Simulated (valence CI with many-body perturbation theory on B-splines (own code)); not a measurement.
## E1 transitions of No⁸⁶⁺

Method: configuration interaction combined with many-body perturbation theory (CI+MBPT): six valence electrons over a frozen Dirac-Fock core [Ne], a basis of 9 s, 9 p, 8 d, 6 f, 3 g, 1 h functions for each j, with the one-electron correlation potential Σ1 (screened to all orders), the two-electron term Σ2, the three-electron term Σ3, Breit, model QED; selected single and double excitations, second order for the rest, scaled by the run's own slope (own B-spline code, finite nucleus).

The last digits are not significant, and no measured levels were compared; by estimate large intervals hold to a few tenths of a per cent, small ones and those within an open d or f shell to about a per cent. Among the levels kept, up to 1400 cm⁻¹ of a level comes from second order outside the variational space, and about a tenth of that is noise between levels of different J, which matters for small intervals.

Lines 51 to 100 of 194 in falling wavelength, among levels below 184.85 Ry, chosen from the strongest by gf and those to the six lowest levels. Wavelengths and rates use the calculated energies. Electric multipoles are in the length gauge with retardation, E1 and E2 with the static RPA response of the core. Weak lines are less certain than strong ones. Lines between different terms over intervals too small for the method are left out, as are lines whose strength nearly cancels. The highest levels of a list are the least certain.

Levels are named by their leading jj configuration (3d3/2^4 stands for four electrons in 3d with j = 3/2), which in mixed levels can hold well under half, so a name can repeat and another be missing. Letters in brackets count levels of one name in rising energy.

```
λ vac (nm)                               Upper                               Lower   A (s⁻¹)  S (a.u.)
     3.632      (3s^2 3p1/2 3p3/2 3d3/2^2) J=2  (3s^2 3p1/2 3p3/2^2 3d3/2) J=3 [a]  5.57e+10  6.58e-03
     3.630  (3s^2 3p1/2 3p3/2^2 3d3/2) J=2 [a]            (3s^2 3p1/2 3p3/2^3) J=1  8.78e+09  1.04e-03
     3.629  (3s 3p1/2^2 3p3/2^2 3d3/2) J=1 [a]            (3s 3p1/2^2 3p3/2^3) J=2  5.71e+10  4.04e-03
     3.628      (3s^2 3p1/2^2 3p3/2 3d3/2) J=1          (3s^2 3p1/2^2 3p3/2^2) J=0  1.44e+10  1.02e-03
     3.611      (3s^2 3p1/2^2 3d3/2 3d5/2) J=3      (3s^2 3p1/2^2 3p3/2 3d5/2) J=3  8.40e+09  1.37e-03
     3.611  (3s 3p1/2^2 3p3/2^2 3d3/2) J=2 [c]  (3s^2 3p1/2 3p3/2^2 3d3/2) J=3 [b]  1.90e+10  2.21e-03
     3.605      (3s^2 3p1/2 3p3/2^2 3d3/2) J=0            (3s^2 3p1/2 3p3/2^3) J=1  3.90e+10  9.01e-04
     3.596  (3s 3p1/2^2 3p3/2^2 3d3/2) J=1 [b]      (3s^2 3p1/2 3p3/2^2 3d3/2) J=0  3.76e+10  2.59e-03
     3.581  (3s^2 3p1/2 3p3/2 3d3/2^2) J=3 [a]      (3s^2 3p1/2 3p3/2^2 3d3/2) J=4  1.26e+11  1.99e-02
     3.571  (3s 3p1/2^2 3p3/2^2 3d3/2) J=1 [b]  (3s^2 3p1/2 3p3/2^2 3d3/2) J=2 [a]  4.02e+10  2.71e-03
     3.535      (3s^2 3p1/2^2 3d3/2 3d5/2) J=1      (3s^2 3p1/2^2 3p3/2 3d5/2) J=1  7.37e+09  4.82e-04
     3.532      (3s 3p1/2^2 3p3/2^2 3d3/2) J=3            (3s 3p1/2^2 3p3/2^3) J=2  2.64e+10  4.01e-03
     3.530      (3s^2 3p1/2 3p3/2 3d3/2^2) J=1  (3s^2 3p1/2 3p3/2^2 3d3/2) J=1 [b]  3.08e+10  2.01e-03
     3.523      (3s^2 3p1/2 3p3/2 3d3/2^2) J=2  (3s^2 3p1/2 3p3/2^2 3d3/2) J=2 [a]  6.61e+09  7.13e-04
     3.518      (3s 3p1/2^2 3p3/2^2 3d3/2) J=0  (3s^2 3p1/2 3p3/2^2 3d3/2) J=1 [b]  2.13e+11  4.57e-03
     3.463      (3s^2 3p1/2^2 3p3/2 3d3/2) J=2          (3s^2 3p1/2^2 3p3/2^2) J=2  2.18e+10  2.23e-03
     3.448  (3s 3p1/2^2 3p3/2^2 3d3/2) J=1 [b]  (3s^2 3p1/2 3p3/2^2 3d3/2) J=1 [a]  1.74e+10  1.06e-03
     3.447  (3s 3p1/2^2 3p3/2^2 3d3/2) J=1 [c]  (3s^2 3p1/2 3p3/2^2 3d3/2) J=2 [b]  1.50e+10  9.08e-04
     3.447      (3s^2 3p1/2^2 3d3/2 3d5/2) J=2      (3s^2 3p1/2^2 3p3/2 3d5/2) J=3  1.60e+10  1.61e-03
     3.446          (3s^2 3p1/2^2 3d3/2^2) J=2      (3s^2 3p1/2^2 3p3/2 3d3/2) J=1  2.11e+10  2.13e-03
     3.440          (3s^2 3p1/2^2 3d3/2^2) J=2      (3s^2 3p1/2^2 3p3/2 3d3/2) J=3  1.81e+10  1.82e-03
     3.433      (3s^2 3p1/2 3p3/2 3d3/2^2) J=1      (3s^2 3p1/2 3p3/2^2 3d3/2) J=0  5.39e+09  3.23e-04
     3.402  (3s 3p1/2^2 3p3/2^2 3d3/2) J=2 [b]  (3s^2 3p1/2 3p3/2^2 3d3/2) J=1 [b]  1.07e+10  1.04e-03
     3.398      (3s^2 3p1/2^2 3d3/2 3d5/2) J=4      (3s^2 3p1/2^2 3p3/2 3d5/2) J=3  9.10e+09  1.59e-03
     3.389  (3s 3p1/2^2 3p3/2^2 3d3/2) J=2 [c]  (3s^2 3p1/2 3p3/2^2 3d3/2) J=2 [b]  8.75e+09  8.41e-04
     3.385  (3s 3p1/2^2 3p3/2^2 3d3/2) J=2 [b]  (3s^2 3p1/2 3p3/2^2 3d3/2) J=3 [a]  2.00e+10  1.91e-03
     3.362      (3s^2 3p1/2^2 3d3/2 3d5/2) J=3      (3s^2 3p1/2^2 3p3/2 3d5/2) J=2  1.56e+10  2.05e-03
     3.348  (3s^2 3p1/2 3p3/2 3d3/2^2) J=3 [b]      (3s^2 3p1/2 3p3/2^2 3d3/2) J=4  8.41e+09  1.09e-03
     3.345      (3s^2 3p1/2 3p3/2 3d3/2^2) J=4      (3s^2 3p1/2 3p3/2^2 3d3/2) J=4  1.18e+10  1.96e-03
     3.339      (3s^2 3p1/2^2 3p3/2 3d3/2) J=3          (3s^2 3p1/2^2 3p3/2^2) J=2  8.67e+09  1.11e-03
     3.333      (3s^2 3p1/2^2 3p3/2 3d3/2) J=1          (3s^2 3p1/2^2 3p3/2^2) J=2  3.44e+10  1.88e-03
     3.332  (3s^2 3p1/2 3p3/2^2 3d3/2) J=2 [b]            (3s^2 3p1/2 3p3/2^3) J=2  1.23e+10  1.12e-03
     3.317          (3s^2 3p1/2^2 3d3/2^2) J=2      (3s^2 3p1/2^2 3p3/2 3d3/2) J=2  2.55e+10  2.29e-03
     3.269      (3s^2 3p1/2 3p3/2 3d3/2^2) J=4  (3s^2 3p1/2 3p3/2^2 3d3/2) J=3 [a]  8.70e+09  1.35e-03
     3.256      (3s^2 3p1/2 3p3/2 3d3/2^2) J=2            (3s 3p1/2^2 3p3/2^3) J=2  3.09e+09  2.63e-04
     3.237      (3s^2 3p1/2^2 3d3/2 3d5/2) J=3      (3s^2 3p1/2^2 3p3/2 3d5/2) J=4  1.19e+10  1.40e-03
     3.184  (3s^2 3p1/2 3p3/2 3d3/2^2) J=3 [b]  (3s^2 3p1/2 3p3/2^2 3d3/2) J=2 [a]  1.07e+10  1.20e-03
     3.177  (3s 3p1/2^2 3p3/2^2 3d3/2) J=1 [c]  (3s^2 3p1/2 3p3/2^2 3d3/2) J=1 [b]  1.57e+10  7.44e-04
     3.144  (3s^2 3p1/2 3p3/2 3d3/2^2) J=3 [a]            (3s 3p1/2^2 3p3/2^3) J=2  3.25e+09  3.49e-04
     3.143  (3s^2 3p1/2 3p3/2^2 3d3/2) J=3 [b]            (3s^2 3p1/2 3p3/2^3) J=2  4.41e+09  4.73e-04
     3.142      (3s^2 3p1/2^2 3d3/2 3d5/2) J=1      (3s^2 3p1/2^2 3p3/2 3d5/2) J=2  2.79e+10  1.28e-03
     3.113  (3s 3p1/2^2 3p3/2^2 3d3/2) J=2 [c]  (3s^2 3p1/2 3p3/2^2 3d3/2) J=3 [a]  3.95e+10  2.94e-03
     3.104          (3s^2 3p1/2^2 3d3/2^2) J=0      (3s^2 3p1/2^2 3p3/2 3d3/2) J=1  8.98e+10  1.32e-03
     3.079  (3s 3p1/2^2 3p3/2^2 3d3/2) J=1 [c]  (3s^2 3p1/2 3p3/2^2 3d3/2) J=2 [a]  2.94e+10  1.27e-03
     3.065      (3s^2 3p1/2^2 3d3/2 3d5/2) J=4      (3s^2 3p1/2^2 3p3/2 3d5/2) J=4  3.75e+10  4.80e-03
     3.056  (3s 3p1/2^2 3p3/2^2 3d3/2) J=2 [b]            (3s 3p1/2^2 3p3/2^3) J=2  6.72e+09  4.73e-04
     3.033  (3s 3p1/2^2 3p3/2^2 3d3/2) J=2 [c]  (3s^2 3p1/2 3p3/2^2 3d3/2) J=2 [a]  6.80e+09  4.69e-04
     3.015  (3s^2 3p1/2 3p3/2^2 3d3/2) J=2 [c]            (3s^2 3p1/2 3p3/2^3) J=2  6.47e+09  4.38e-04
     2.854  (3s^2 3p1/2 3p3/2^2 3d3/2) J=1 [c]            (3s^2 3p1/2 3p3/2^3) J=1  2.09e+10  7.19e-04
     2.791  (3s^2 3p1/2 3p3/2^2 3d3/2) J=1 [d]            (3s^2 3p1/2 3p3/2^3) J=2  1.06e+10  3.42e-04
```

Run time: the calculation behind this took 6.2 min of wall time on one thread of Intel Xeon at 2.3 GHz. The host was shared with other jobs, which can slow a run.
